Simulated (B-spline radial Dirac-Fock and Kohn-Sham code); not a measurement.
# X-ray scattering factor of Pd⁺

System: Pd⁺ in the configuration 1s2 2s2 2p6 3s2 3p6 3d10 4s2 4p6 4d7 5s2 (not the ground configuration).

The computed values come from a B-spline atomic structure program: Dirac-Fock densities. f₀ is the Fourier transform of the spherical electron density, S the Waller-Hartree incoherent function, and s = sin θ/λ. The electron scattering factor follows from the Mott-Bethe formula f_e = 0.023934 Å⁻¹·(Z − f₀)/s².

| s (Å⁻¹) | f₀ | S | f_e (Å) |
| --- | --- | --- | --- |
| 0 | 45.000 | 0.000 | – |
| 0.06 | 43.879 | 1.468 | 14.099 |
| 0.07 | 43.503 | 1.907 | 12.197 |
| 0.09 | 42.632 | 2.833 | 9.951 |
| 0.11 | 41.642 | 3.762 | 8.621 |
| 0.14 | 40.020 | 5.082 | 7.303 |
| 0.18 | 37.764 | 6.699 | 6.084 |
| 0.22 | 35.539 | 8.229 | 5.173 |
| 0.28 | 32.403 | 10.421 | 4.151 |
| 0.35 | 29.148 | 12.766 | 3.293 |
| 0.44 | 25.669 | 15.476 | 2.513 |
| 0.56 | 22.189 | 18.717 | 1.817 |
| 0.7 | 19.318 | 21.877 | 1.303 |
| 0.88 | 16.524 | 24.933 | 0.911 |
| 1.11 | 13.444 | 27.867 | 0.632 |
| 1.4 | 10.184 | 30.823 | 0.437 |
| 1.76 | 7.501 | 33.695 | 0.297 |
| 2.21 | 5.839 | 36.311 | 0.197 |
| 2.78 | 4.795 | 38.585 | 0.128 |
| 3.49 | 3.760 | 40.470 | 0.083 |
| 4.39 | 2.647 | 41.941 | 0.054 |
| 5.52 | 1.789 | 42.946 | 0.035 |
| 6.95 | 1.309 | 43.625 | 0.022 |

f₀ starts at the number of electrons, 45, and has fallen to half at s ≈ 0.55 Å⁻¹. The sum of ⟨r²⟩ over the electrons is 44.60 bohr². For an ion f_e diverges as s goes to zero, because of the net charge.
